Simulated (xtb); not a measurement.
xtb input (GFN2-xTB):

```bash
xtb mol.xyz --gfn 2 --sp --chrg -1 --uhf 5
```
mol.xyz:
```
2

Mo    -0.00000000    -0.00000000    -0.27163816
O      0.00000000     0.00000000     1.42610032
```

Output:

```
-----------------------------------------------------------
     |                   =====================                   |
     |                           x T B                           |
     |                   =====================                   |
     |                         S. Grimme                         |
     |          Mulliken Center for Theoretical Chemistry        |
     |                    University of Bonn                     |
      -----------------------------------------------------------

   xtb is free software: you can redistribute it and/or modify it under
   the terms of the GNU Lesser General Public License as published by
   the Free Software Foundation, either version 3 of the License, or
   (at your option) any later version.

   xtb is distributed in the hope that it will be useful,
   but WITHOUT ANY WARRANTY; without even the implied warranty of
   MERCHANTABILITY or FITNESS FOR A PARTICULAR PURPOSE.  See the
   GNU Lesser General Public License for more details.

   Cite this work as:
   * C. Bannwarth, E. Caldeweyher, S. Ehlert, A. Hansen, P. Pracht,
     J. Seibert, S. Spicher, S. Grimme, WIREs Comput. Mol. Sci., 2020, 11,
     e01493. DOI: 10.1002/wcms.1493

   for GFN2-xTB:
   * C. Bannwarth, S. Ehlert and S. Grimme., J. Chem. Theory Comput., 2019,
     15, 1652-1671. DOI: 10.1021/acs.jctc.8b01176
   for GFN1-xTB:
   * S. Grimme, C. Bannwarth, P. Shushkov, J. Chem. Theory Comput., 2017,
     13, 1989-2009. DOI: 10.1021/acs.jctc.7b00118
   for GFN0-xTB:
   * P. Pracht, E. Caldeweyher, S. Ehlert, S. Grimme, ChemRxiv, 2019, preprint.
     DOI: 10.26434/chemrxiv.8326202.v1
   for GFN-FF:
   * S. Spicher and S. Grimme, Angew. Chem. Int. Ed., 2020, 59, 15665-15673.
     DOI: 10.1002/anie.202004239

   for ALPB and GBSA implicit solvation:
   * S. Ehlert, M. Stahn, S. Spicher, S. Grimme, J. Chem. Theory Comput.,
     2021, 17, 4250-4261. DOI: 10.1021/acs.jctc.1c00471

   for ddCOSMO and CPCM-X implicit solvation:
   * M. Stahn, S. Ehlert, S. Grimme, J. Phys. Chem. A,
     2023, XX, XXXX-XXXX. DOI: 10.1021/acs.jpca.3c04382

   for DFT-D4:
   * E. Caldeweyher, C. Bannwarth and S. Grimme, J. Chem. Phys., 2017,
     147, 034112. DOI: 10.1063/1.4993215
   * E. Caldeweyher, S. Ehlert, A. Hansen, H. Neugebauer, S. Spicher,
     C. Bannwarth and S. Grimme, J. Chem. Phys., 2019, 150, 154122.
     DOI: 10.1063/1.5090222
   * E. Caldeweyher, J.-M. Mewes, S. Ehlert and S. Grimme, Phys. Chem. Chem. Phys.
     2020, 22, 8499-8512. DOI: 10.1039/D0CP00502A

   for sTDA-xTB:
   * S. Grimme and C. Bannwarth, J. Chem. Phys., 2016, 145, 054103.
     DOI: 10.1063/1.4959605

   in the mass-spec context:
   * V. Asgeirsson, C. Bauer and S. Grimme, Chem. Sci., 2017, 8, 4879.
[...]
         #    Occupation            Energy/Eh            Energy/eV
      -------------------------------------------------------------
         1        2.0000           -0.4028357             -10.9617
       ...           ...                  ...                  ...
         3        2.0000           -0.2171165              -5.9080
         4        2.0000           -0.1993662              -5.4250
         5        1.0000           -0.1487809              -4.0485
         6        1.0000           -0.1487809              -4.0485
         7        1.0000           -0.0968713              -2.6360
         8        1.0000           -0.0911059              -2.4791
         9        1.0000           -0.0911059              -2.4791 (HOMO)
        10                          0.0277341               0.7547 (LUMO)
        11                          0.1299787               3.5369
        12                          0.1299787               3.5369
        13                          0.4835644              13.1585
      -------------------------------------------------------------
                  HL-Gap            0.1188400 Eh            3.2338 eV
             Fermi-level           -0.1030380 Eh           -2.8038 eV

 SCC (total)                   0 d,  0 h,  0 min,  0.003 sec
 SCC setup                      ...        0 min,  0.000 sec (  3.955%)
 Dispersion                     ...        0 min,  0.000 sec (  1.377%)
 classical contributions        ...        0 min,  0.000 sec (  0.727%)
 integral evaluation            ...        0 min,  0.000 sec ( 12.008%)
 iterations                     ...        0 min,  0.002 sec ( 71.721%)
 molecular gradient             ...        0 min,  0.000 sec (  7.381%)
 printout                       ...        0 min,  0.000 sec (  2.471%)

         :::::::::::::::::::::::::::::::::::::::::::::::::::::
         ::                     SUMMARY                     ::
         :::::::::::::::::::::::::::::::::::::::::::::::::::::
         :: total energy              -6.087747407116 Eh    ::
         :: gradient norm              0.142203699912 Eh/a0 ::
         :: HOMO-LUMO gap              3.233801122864 eV    ::
         ::.................................................::
         :: SCC energy                -6.103760269897 Eh    ::
         :: -> isotropic ES            0.102453442929 Eh    ::
         :: -> anisotropic ES          0.002389529891 Eh    ::
         :: -> anisotropic XC          0.000653656996 Eh    ::
         :: -> dispersion             -0.000852131211 Eh    ::
         :: repulsion energy           0.016012862781 Eh    ::
         :: add. restraining           0.000000000000 Eh    ::
         :: total charge              -1.000000000003 e     ::
         :::::::::::::::::::::::::::::::::::::::::::::::::::::

           -------------------------------------------------
          |                Property Printout                |
           -------------------------------------------------

    * Orbital Energies and Occupations

         #    Occupation            Energy/Eh            Energy/eV
      -------------------------------------------------------------
         1        2.0000           -0.4028357             -10.9617
         2        2.0000           -0.2171165              -5.9080
         3        2.0000           -0.2171165              -5.9080
         4        2.0000           -0.1993662              -5.4250
Note: The following floating-point exceptions are signalling: IEEE_UNDERFLOW_FLAG IEEE_DENORMAL
normal termination of xtb
         5        1.0000           -0.1487809              -4.0485
         6        1.0000           -0.1487809              -4.0485
         7        1.0000           -0.0968713              -2.6360
         8        1.0000           -0.0911059              -2.4791
         9        1.0000           -0.0911059              -2.4791 (HOMO)
        10                          0.0277341               0.7547 (LUMO)
        11                          0.1299787               3.5369
        12                          0.1299787               3.5369
        13                          0.4835644              13.1585
      -------------------------------------------------------------
                  HL-Gap            0.1188400 Eh            3.2338 eV
             Fermi-level           -0.1030380 Eh           -2.8038 eV

     #   Z          covCN         q      C6AA      α(0)
     1  42 Mo       0.804    -0.515   936.100    82.931
     2   8 O        0.804    -0.485    23.487     6.496

 Mol. C6AA /au·bohr⁶  :       1211.922498
 Mol. C8AA /au·bohr⁸  :     120427.464233
 Mol. α(0) /au        :         89.426924

Wiberg/Mayer (AO) data.
largest (>0.10) Wiberg bond orders for each atom

 ---------------------------------------------------------------------------
     #   Z sym  total        # sym  WBO       # sym  WBO       # sym  WBO
 ---------------------------------------------------------------------------
     1  42 Mo   2.286 --     2 O    2.286
     2   8 O    2.286 --     1 Mo   2.286
 ---------------------------------------------------------------------------

Topologies differ in total number of bonds
Writing topology from bond orders to xtbtopo.mol

molecular dipole:
                 x           y           z       tot (Debye)
 q only:        0.000       0.000      -1.043
   full:        0.000       0.000      -1.502       3.817
molecular quadrupole (traceless):
                xx          xy          yy          xz          yz          zz
 q only:        1.830       0.000       1.830       0.000       0.000      -3.660
  q+dip:        1.653       0.000       1.653       0.000       0.000      -3.306
   full:        1.655       0.000       1.655      -0.000      -0.000      -3.310

           -------------------------------------------------
          | TOTAL ENERGY               -6.087747407116 Eh   |
          | GRADIENT NORM               0.142203699912 Eh/α |
          | HOMO-LUMO GAP               3.233801122864 eV   |
           -------------------------------------------------

------------------------------------------------------------------------
------------------------------------------------------------------------
 total:
 SCF:
```
